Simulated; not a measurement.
## Nudged elastic band run: C$_{2}$H$_{8}$SSn

Input file:

```yaml
crystal:
  periodic: [false, false, false]
  atoms:
    - { symbol: C, position_ang: [-0.386273, 2.371566, 0.441245] }
    - { symbol: S, position_ang: [0.657594, 0.894795, 0.649707] }
    - { symbol: C, position_ang: [-0.309461, -0.329332, -0.271437] }
    - { symbol: Sn, position_ang: [0.716855, -2.260168, -0.216137] }
    - { symbol: H, position_ang: [0.117425, 3.201588, 0.974936] }
    - { symbol: H, position_ang: [-1.392622, 2.223213, 0.884514] }
    - { symbol: H, position_ang: [-0.489514, 2.647841, -0.62845] }
    - { symbol: H, position_ang: [-0.428314, -0.038924, -1.337482] }
    - { symbol: H, position_ang: [-1.317957, -0.473345, 0.172207] }
    - { symbol: H, position_ang: [2.271216, -2.110357, -0.950572] }
    - { symbol: H, position_ang: [0.880569, -2.788064, 1.418831] }
    - { symbol: H, position_ang: [-0.242517, -3.393911, -1.10336] }
basis:
  gaussian: { orbitals: def2-SVP }
hamiltonian:
  xc: pbe
  dispersion: d4
neb:
  order_check: false
  images: 7
  f_tol: 0.05
  max_iterations: 60
  final_atoms:
    - { symbol: C, position_ang: [-0.97554008, 1.66846757, 0.46376583] }
    - { symbol: S, position_ang: [0.77568599, 1.35204763, -0.03920414] }
    - { symbol: C, position_ang: [0.87947447, -0.03375377, -0.95328355] }
    - { symbol: Sn, position_ang: [0.2876305, -1.95844338, -0.31312964] }
    - { symbol: H, position_ang: [-0.98295159, 2.4720629, 1.22820271] }
    - { symbol: H, position_ang: [-1.41982606, 0.74027238, 0.87247554] }
    - { symbol: H, position_ang: [-1.51849367, 1.98031267, -0.44784872] }
    - { symbol: H, position_ang: [1.53877639, 0.11227036, -1.82166365] }
    - { symbol: H, position_ang: [1.13518205, 1.13649639, 1.31692604] }
    - { symbol: H, position_ang: [1.34794942, -3.1710967, -0.95094617] }
    - { symbol: H, position_ang: [0.34816811, -1.95912643, 1.43003818] }
    - { symbol: H, position_ang: [-1.33905454, -2.39460764, -0.75133046] }
  initial_path:
    images:
      - { positions_ang: [[-0.386273, 2.371566, 0.441245], [0.657594, 0.894795, 0.649707], [-0.309461, -0.329332, -0.271437], [0.716855, -2.260168, -0.216137], [0.117425, 3.201588, 0.974936], [-1.392622, 2.223213, 0.884514], [-0.489514, 2.647841, -0.62845], [-0.428314, -0.038924, -1.337482], [-1.317957, -0.473345, 0.172207], [2.271216, -2.110357, -0.950572], [0.880569, -2.788064, 1.418831], [-0.242517, -3.393911, -1.10336]] }
      - { positions_ang: [[-0.40074148, 2.34390706, 0.4204637], [0.63390528, 0.88685861, 0.65890265], [-0.33193284, -0.31156762, -0.30633168], [0.68926981, -2.2438917, -0.24299789], [0.06126093, 3.19429539, 0.9553502], [-1.42793866, 2.19618956, 0.82686311], [-0.47633851, 2.62361978, -0.65475307], [-0.39833045, 0.00213635, -1.36343831], [-1.03777251, -0.48356123, 0.43331242], [2.25068762, -2.10514485, -0.92721454], [0.78293014, -2.79084695, 1.39829747], [-0.26799834, -3.3670924, -1.16445206]] }
      - { positions_ang: [[-0.41520997, 2.31624811, 0.3996824], [0.61021656, 0.87892221, 0.66809829], [-0.35440468, -0.29380325, -0.34122636], [0.66168461, -2.22761539, -0.26985878], [0.00509687, 3.18700277, 0.93576441], [-1.46325531, 2.16916612, 0.76921222], [-0.46316302, 2.59939856, -0.68105614], [-0.36834691, 0.04319669, -1.38939461], [-0.75758801, -0.49377745, 0.69441784], [2.23015925, -2.09993269, -0.90385709], [0.68529128, -2.79362989, 1.37776395], [-0.29347967, -3.3402738, -1.22554413]] }
      - { positions_ang: [[-0.42967845, 2.28858917, 0.3789011], [0.58652783, 0.87098582, 0.67729394], [-0.37687651, -0.27603887, -0.37612104], [0.63409942, -2.21133909, -0.29671967], [-0.0510672, 3.17971016, 0.91617861], [-1.49857197, 2.14214268, 0.71156133], [-0.44998752, 2.57517734, -0.70735922], [-0.33836336, 0.08425704, -1.41535092], [-0.47740352, -0.50399368, 0.95552326], [2.20963087, -2.09472054, -0.88049963], [0.58765242, -2.79641284, 1.35723042], [-0.31896101, -3.31345519, -1.28663619]] }
      - { positions_ang: [[-0.44414694, 2.26093022, 0.35811979], [0.56283911, 0.86304943, 0.68648958], [-0.39934835, -0.25827449, -0.41101572], [0.60651422, -2.19506278, -0.32358056], [-0.10723127, 3.17241755, 0.89659282], [-1.53388862, 2.11511924, 0.65391044], [-0.43681203, 2.55095612, -0.73366229], [-0.30837981, 0.12531738, -1.44130722], [-0.19721903, -0.5142099, 1.21662868], [2.1891025, -2.08950839, -0.85714217], [0.49001357, -2.79919578, 1.33669689], [-0.34444235, -3.28663659, -1.34772825]] }
      - { positions_ang: [[-0.57699522, 2.11281456, 0.3845313], [0.61605083, 0.98529898, 0.50506615], [-0.07964265, -0.20214431, -0.54658268], [0.52679329, -2.13590793, -0.32096783], [-0.32616135, 2.99732889, 0.97949529], [-1.50537298, 1.77140752, 0.70855172], [-0.70723244, 2.40829525, -0.66220889], [0.15340924, 0.12205563, -1.53639633], [0.13588124, -0.10153333, 1.24170302], [1.97881423, -2.35990547, -0.88059317], [0.4545522, -2.58917844, 1.36003221], [-0.5930954, -3.06362935, -1.1986288]] }
      - { positions_ang: [[-0.70984351, 1.9646989, 0.41094281], [0.66926255, 1.10754853, 0.32364272], [0.24006306, -0.14601413, -0.68214963], [0.44707236, -2.07675308, -0.3183551], [-0.54509143, 2.82224023, 1.06239777], [-1.47685734, 1.42769581, 0.76319299], [-0.97765285, 2.26563439, -0.5907555], [0.61519829, 0.11879387, -1.63148543], [0.46898151, 0.31114325, 1.26677736], [1.76852596, -2.63030254, -0.90404417], [0.41909084, -2.3791611, 1.38336754], [-0.84174845, -2.84062211, -1.04952936]] }
      - { positions_ang: [[-0.8426918, 1.81658324, 0.43735432], [0.72247427, 1.22979808, 0.14221929], [0.55976877, -0.08988395, -0.81771659], [0.36735143, -2.01759823, -0.31574237], [-0.76402151, 2.64715156, 1.14530024], [-1.4483417, 1.0839841, 0.81783427], [-1.24807326, 2.12297353, -0.51930211], [1.07698734, 0.11553212, -1.72657454], [0.80208178, 0.72381982, 1.2918517], [1.55823769, -2.90069962, -0.92749517], [0.38362948, -2.16914377, 1.40670286], [-1.09040149, -2.61761488, -0.90042991]] }
      - { positions_ang: [[-0.97554008, 1.66846757, 0.46376583], [0.77568599, 1.35204763, -0.03920414], [0.87947447, -0.03375377, -0.95328355], [0.2876305, -1.95844338, -0.31312964], [-0.98295159, 2.4720629, 1.22820271], [-1.41982606, 0.74027238, 0.87247554], [-1.51849367, 1.98031267, -0.44784872], [1.53877639, 0.11227036, -1.82166365], [1.13518205, 1.13649639, 1.31692604], [1.34794942, -3.1710967, -0.95094617], [0.34816811, -1.95912643, 1.43003818], [-1.33905454, -2.39460764, -0.75133046]] }
```

Launched with:

```bash
$ dft run input.yaml --threads 2 --pin off --max-ram 3072MiB --backend cpu --events-out ev --progress --plain --runs-dir out
```

Output, in part (warnings, iteration lines, the closing report on the highest movable image, with atoms numbered from 0):

```
NEB end point (image 0): max|allowed force component| = 1.556e-2 eV/Å (the criterion of neb.relax_end_points is 1.000e-2)
NEB end point (image 8): max|allowed force component| = 1.889e-2 eV/Å (the criterion of neb.relax_end_points is 1.000e-2)
NEB iter   1: max|band force component| = 5.284e0 eV/Å  barrier→ = 4.7271 eV  barrier← = 2.4956 eV  Δτ_max = 0.2000 Å  (266 SCF iters)
NEB iter   2: max|band force component| = 2.935e0 eV/Å  barrier→ = 4.2677 eV  barrier← = 2.0362 eV  Δτ_max = 0.2000 Å  (228 SCF iters)
NEB iter   3: max|band force component| = 1.963e0 eV/Å  barrier→ = 3.9816 eV  barrier← = 1.7501 eV  Δτ_max = 0.2000 Å  (201 SCF iters)
NEB iter   4: max|band force component| = 2.612e0 eV/Å  barrier→ = 3.4222 eV  barrier← = 1.1907 eV  Δτ_max = 0.1005 Å  (204 SCF iters)
NEB iter   5: max|band force component| = 1.538e0 eV/Å  barrier→ = 3.0808 eV  barrier← = 0.8492 eV  Δτ_max = 0.1004 Å  (196 SCF iters)
NEB iter   6: max|band force component| = 2.284e0 eV/Å  barrier→ = 3.1295 eV  barrier← = 0.8980 eV  CI = image 3  Δτ_max = 0.2000 Å  (199 SCF iters)
NEB iter   7: max|band force component| = 1.621e0 eV/Å  barrier→ = 3.3711 eV  barrier← = 1.1396 eV  CI = image 3  Δτ_max = 0.1985 Å  (196 SCF iters)
NEB iter   8: max|band force component| = 7.222e-1 eV/Å  barrier→ = 3.5929 eV  barrier← = 1.3614 eV  CI = image 3  Δτ_max = 0.1972 Å  (202 SCF iters)
NEB iter   9: max|band force component| = 3.812e-1 eV/Å  barrier→ = 3.5379 eV  barrier← = 1.3064 eV  CI = image 3  Δτ_max = 0.1485 Å  (198 SCF iters)
NEB iter  10: max|band force component| = 1.838e-1 eV/Å  barrier→ = 3.5086 eV  barrier← = 1.2771 eV  CI = image 3  Δτ_max = 0.1354 Å  (197 SCF iters)
NEB iter  11: max|band force component| = 2.216e-1 eV/Å  barrier→ = 3.5151 eV  barrier← = 1.2836 eV  CI = image 3  Δτ_max = 0.0611 Å  (196 SCF iters)
NEB iter  12: max|band force component| = 9.726e-2 eV/Å  barrier→ = 3.5012 eV  barrier← = 1.2696 eV  CI = image 3  Δτ_max = 0.0357 Å  (203 SCF iters)
NEB iter  13: max|band force component| = 4.693e-2 eV/Å  barrier→ = 3.5000 eV  barrier← = 1.2685 eV  CI = image 3  Δτ_max = 0.0000 Å  (402 SCF iters)
Total energy: -18853.91105766 eV, -692.8684517290 hartree
Atom 0 at    -0.572591     2.313376     0.481934 Å, force     0.003410     0.016758    -0.003972 eV/Å
Atom 1 at     0.688442     0.966606     0.334507 Å, force     0.004652     0.023080     0.018414 eV/Å
Atom 2 at    -0.153861    -0.311665    -0.692581 Å, force    -0.027435    -0.035680     0.015195 eV/Å
Atom 3 at     0.600213    -2.268837    -0.306080 Å, force     0.016150    -0.014046     0.001155 eV/Å
Atom 4 at    -0.377840     2.882590     1.412587 Å, force    -0.007422     0.006494    -0.002858 eV/Å
Atom 5 at    -1.576984     1.843920     0.480833 Å, force     0.005226    -0.012311    -0.003305 eV/Å
Atom 6 at    -0.465666     2.979433    -0.394846 Å, force     0.007439     0.003122     0.004563 eV/Å
Atom 7 at    -0.163348    -0.013152    -1.761482 Å, force     0.005205     0.015991    -0.008431 eV/Å
Atom 8 at    -0.213084     0.069515     0.962665 Å, force    -0.000153     0.003691    -0.012120 eV/Å
Atom 9 at     2.234275    -2.641900    -0.807075 Å, force    -0.006167     0.001108    -0.001226 eV/Å
Atom 10 at     0.532688    -2.486120     1.418967 Å, force     0.004413    -0.003755    -0.008070 eV/Å
Atom 11 at    -0.455243    -3.388864    -1.095427 Å, force    -0.005317    -0.004452     0.000655 eV/Å
Dipole moment:    -0.025730     0.695177     0.190907 e Å
```

The run converged. Neighbouring images differ by up to 2.7 eV, so the band resolves the path poorly. A vibrational analysis at the climbing image gives one clearly imaginary mode, 1207i cm⁻¹: a first-order saddle point. The orbitals stay closed-shell, which can raise the energy where a bond breaks towards radicals; this wasn't checked here.

Final band (atoms are numbered from 1 in the order of the input):

```json
{"image": "0", "path coordinate (Å)": "0.00", "energy (eV)": "0.00", "C3–H9 (Å)": "1.11", "S2–H9 (Å)": "2.45"}
{"image": "1", "path coordinate (Å)": "0.87", "energy (eV)": "0.05", "C3–H9 (Å)": "1.11", "S2–H9 (Å)": "2.41"}
{"image": "2", "path coordinate (Å)": "1.73", "energy (eV)": "0.80", "C3–H9 (Å)": "1.12", "S2–H9 (Å)": "2.05"}
{"image": "3", "path coordinate (Å)": "2.60", "energy (eV)": "3.50", "C3–H9 (Å)": "1.70", "S2–H9 (Å)": "1.42"}
{"image": "4", "path coordinate (Å)": "3.52", "energy (eV)": "2.72", "C3–H9 (Å)": "2.35", "S2–H9 (Å)": "1.37"}
{"image": "5", "path coordinate (Å)": "4.43", "energy (eV)": "2.53", "C3–H9 (Å)": "2.43", "S2–H9 (Å)": "1.38"}
{"image": "6", "path coordinate (Å)": "5.35", "energy (eV)": "2.36", "C3–H9 (Å)": "2.47", "S2–H9 (Å)": "1.39"}
{"image": "7", "path coordinate (Å)": "6.26", "energy (eV)": "2.26", "C3–H9 (Å)": "2.51", "S2–H9 (Å)": "1.40"}
{"image": "8", "path coordinate (Å)": "7.17", "energy (eV)": "2.23", "C3–H9 (Å)": "2.57", "S2–H9 (Å)": "1.42"}
```

Run time: 2 min on 2 threads of AMD EPYC 9R14 (Zen 4), on a shared host, peak memory 0.2 GiB.
